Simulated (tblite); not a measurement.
C6H13Si (doublet state).
Numbering: `[CH3:1][C:2]1[CH2:3][CH2:4][Si@H:5]([CH3:6])[CH2:7]1` (hydrogens: H8, H9, H10 on C1; H11, H12 on C3; H13, H14 on C4; H15 on Si5; H16, H17, H18 on C6; H19, H20 on C7)

Structure used (GFN2-xTB), in Å, numbered top down from 1:
```xyz
20
C6H13Si angstrom
C     -2.562   -0.675    0.195
C     -1.272   -0.346   -0.459
C     -0.889    1.072   -0.707
C      0.196    1.464    0.330
Si     1.148   -0.156    0.675
C      2.909   -0.172   -0.035
C     -0.099   -1.235   -0.333
H     -2.553   -0.411    1.261
H     -2.775   -1.741    0.124
H     -3.381   -0.122   -0.266
H     -1.749    1.741   -0.654
H     -0.450    1.169   -1.706
H      0.805    2.289   -0.038
H     -0.294    1.816    1.237
H      1.145   -0.521    2.100
H      2.920    0.100   -1.086
H      3.545    0.529    0.495
H      3.358   -1.156    0.058
H      0.346   -1.442   -1.311
H     -0.355   -2.191    0.118
```

Calculated harmonic vibrations of the isolated species, GFN2-xTB (tblite), most abundant isotopes, no scaling. This tight-binding method is rough: wavenumbers can miss measured ones by several per cent, in bad cases by 10 to 20. Modes of hydrogen on silicon can be 10 to 20 % off. One conformer, not necessarily the lowest. Open shells enter through the occupations alone, without spin polarisation, and single modes of such species can be off by tens of per cent.

Harmonic wavenumbers (cm⁻¹): 54.2, 84.9, 86.6, 112.3, 148.4, 203.7, 321.1, 348.7, 376.1, 508.0, 570.2, 625.3, 654.2, 691.6, 741.1, 758.5, 789.6, 820.7, 834.3, 849.9, 929.1, 970.6, 993.4, 1002.0, 1064.0, 1094.3, 1142.3, 1153.0, 1242.4, 1275.0, 1289.1, 1341.5, 1369.7, 1395.8, 1459.6, 1476.9, 1481.6, 1482.7, 1484.9, 1490.3, 1494.2, 2200.1, 2860.8, 2902.5, 2906.7, 2977.6, 2982.7, 2995.2, 2997.6, 3010.4, 3017.9, 3037.8, 3048.5, 3050.3.

A = 4030, B = 1452, C = 1253 MHz; mass 113.079 u (most abundant isotopes); point group C1, symmetry number 1; spin multiplicity 2.

Task: What is the zero-point energy?

Result: Half the sum of the wavenumbers: 37100 cm⁻¹ = 443.81 kJ/mol.

Task: What is S at 200 K and 1 bar for an ideal gas of classical rigid rotors and harmonic oscillators?

Result: Translation 159.52, rotation 112.90, vibration 77.70, spin (R ln 2) 5.76: S = 355.9 J/(mol K).

Task: And Cp and H(200 K) − H(0)?

Result: Cp = 113.72 J/(mol K), of which vibrations give 80.46 (their classical limit is 54 R = 449.0); H(200 K) − H(0) = 15.02 kJ/mol without the zero-point energy, 8.37 from vibrations.

Task: How do the functions run with temperature in this model?

Result: 
```tsv
T (K)	S (J/(mol K))	Cp (J/(mol K))	H − H(0) (kJ/mol)	G − H(0) (kJ/mol)	ln q(vib)
100	291.4	77.6	5.52	-23.62	1.73
300	410.1	157.2	28.54	-94.49	6.80
500	510.2	237.9	68.41	-186.67	11.78
800	640.9	318.1	152.81	-359.92	19.11
1000	715.9	353.8	220.17	-495.75	23.73
```

q(vib) and H(0) count from the zero-point level.

Task: Which modes carry the vibrational entropy at 200 K?

Result: 54.2 cm⁻¹: 16.20; 84.9 cm⁻¹: 12.54; 86.6 cm⁻¹: 12.38; 112.3 cm⁻¹: 10.31; 148.4 cm⁻¹: 8.15; 203.7 cm⁻¹: 5.84 J/(mol K); the other 48 give 12.27 together.

Task: What must be added to the electronic energy to get the Gibbs energy at 200 K and 1 bar?

Result: ZPE + [H(200 K) − H(0)] − T·S = 443.81 + 15.02 − 71.18 = 387.65 kJ/mol.

Task: Blend soft modes into free rotors: weight 1/[1 + (100 cm⁻¹/ν̃)⁴] for the oscillator and the rest for a rotor with moment μB/(μ + B), μ = h/(8π²ν), B = 10⁻⁴⁴ kg m². What vibrational entropy results?

Result: 72.63 J/(mol K) in place of 77.70, which changes −T·S at 200 K by +1.01 kJ/mol.

Hindered rotation and anharmonicity are outside this model. Other conformers, if any are populated, would add a mixing term that is left out. The structure is chiral; the term R ln 2 for an equal mix with its mirror image is left out.

Hardware: one thread of an Arm Neoverse V2, no GPU, shared host with 96 logical CPUs at a one-minute load of 15. Cost: 0.6 s wall. This covers the Hessian and the dipole derivatives.
